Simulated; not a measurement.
Species: Pb V. Configuration: [Kr] 4d10 4f14 5s2 5p5 5d10 6p1 (not the ground configuration). Method: Dirac Kohn-Sham, AM05, spin-unpolarised, spherical densities, finite nucleus; open shells are shared between the two j in proportion to 2j + 1; Fermi nuclear charge, rms radius 5.5012 fm; computed with a radial shooting solver on a logarithmic mesh with Libxc functionals.

Normalised radial functions P(r) = r R(r) (large component), r in bohr:

```
   r/bohr * 5d5/2, o 6p1/2, + 6p3/2 (the largest magnitude, 0.975, reaches the edge; | marks zero, & curves that meet)
  0.00096                             &
 0.001291                             &
 0.001749                             &
 0.002352                             &
 0.003187                             &
 0.004285                             &o
 0.005761                             &o
 0.007808                             *&
   0.0105                             *+o
  0.01423                             * &
  0.01913                             |*+o
  0.02572                             |* +o
  0.03485                             |  *&
  0.04686                             | o+ *
  0.06351                             o+     *
  0.08538                          o+ |        *
   0.1148                        &    |        *
   0.1556                         +o  |    *
   0.2092                         *   |+ o
   0.2835                *            |     +o
   0.3811                *            |   o +
   0.5124                        o  & |
   0.6945                 o +         |               *
   0.9337                    +  o     |                          *
    1.265                             |   +   o                 *
    1.701                             |                +* o
    2.287                             |       *            &
      3.1                             | *          o +
    4.168                             *    o+
    5.648                             *&
    7.594                             &
```

5d5/2: eigenvalue -66.572 eV, 2 radial nodes at r = 0.185, 0.528 bohr, <r> = 1.24 bohr, 90 % of the charge inside 1.84 bohr. 6p1/2: eigenvalue -40.496 eV, 4 radial nodes at r = 0.0631, 0.186, 0.443, 1.07 bohr, <r> = 2.22 bohr, 90 % of the charge inside 3.17 bohr. 6p3/2: eigenvalue -36.870 eV, 4 radial nodes at r = 0.0718, 0.204, 0.483, 1.18 bohr, <r> = 2.41 bohr, 90 % of the charge inside 3.42 bohr.

Cost: the calculation behind this took 0.13 s of wall time on one thread (processor not recorded).
